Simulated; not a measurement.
Co(methallyl)(CO)3 (C₇H₇CoO₃), relaxed as a triplet with UKS PBE-D4/def2-SVP, starting from the PBE-D4/def2-SVP geometry of the neutral singlet. Force threshold 0.03 eV/Å.

At PBE-D4/def2-SVP a singlet of charge 0 lies 1.66 eV below the triplet, each at its own geometry.

Start:

Cartesian coordinates in Å:
```
Co -0.8803 -0.2205 0.3991
C 0.0078 1.5262 -0.3383
C 0.7559 0.3447 -0.6417
C 2.1277 0.0726 -0.0792
C 0.0394 -0.5993 -1.4435
H -0.6912 1.9427 -1.0797
H 0.4266 2.2586 0.3705
H 2.9043 0.4490 -0.7809
H 2.2801 0.5829 0.8918
H 2.3036 -1.0116 0.0629
H -0.6593 -0.2481 -2.2182
H 0.4840 -1.5900 -1.6309
C -0.7317 -1.9286 0.8226
O -0.6443 -3.0568 1.0813
C -2.5820 0.0402 -0.1408
O -3.6934 0.1826 -0.4380
C -0.7583 0.4109 2.0442
O -0.6890 0.8444 3.1187
```

Q: Estimate the energy that the relaxation releases and the steps that it takes.

A: 123.5 kJ/mol, in 18 steps; 56 s on 2 threads of AMD EPYC 7R13 on a shared host and a share (18 GiB) of an NVIDIA H100 80GB HBM3. No frequencies were taken in this run, so the end may be a saddle point.

Q: Does the start keep its bonding and symmetry?

A: Bonds lost: Co1–C2 (atoms count from 1).

Q: Predict the relaxed structure.

A: 
```xyz
18

Co   -0.7991   -0.5857    0.5479
C     0.2030    1.8140   -0.7513
C     0.7298    0.5145   -0.6815
C     2.0740    0.2947   -0.0079
C     0.0949   -0.6122   -1.3159
H    -0.7121    2.0251   -1.3249
H     0.6797    2.6480   -0.2158
H     2.8873    0.3939   -0.7592
H     2.2631    1.0355    0.7930
H     2.1596   -0.7208    0.4291
H    -0.6494   -0.4218   -2.1064
H     0.6908   -1.5275   -1.4684
C    -1.1511   -2.3512    0.7264
O    -1.3403   -3.4922    0.7973
C    -2.4527   -0.0404    0.0972
O    -3.5162    0.2829   -0.2298
C    -0.5941    0.1565    2.1975
O    -0.5671    0.5866    3.2725
```
Bond lengths: 5 × C–Co 1.80 to 2.25 Å; 3 × C–C 1.40 to 1.52 Å; 3 × C–O 1.16 Å; 7 × C–H 1.10 to 1.11 Å.
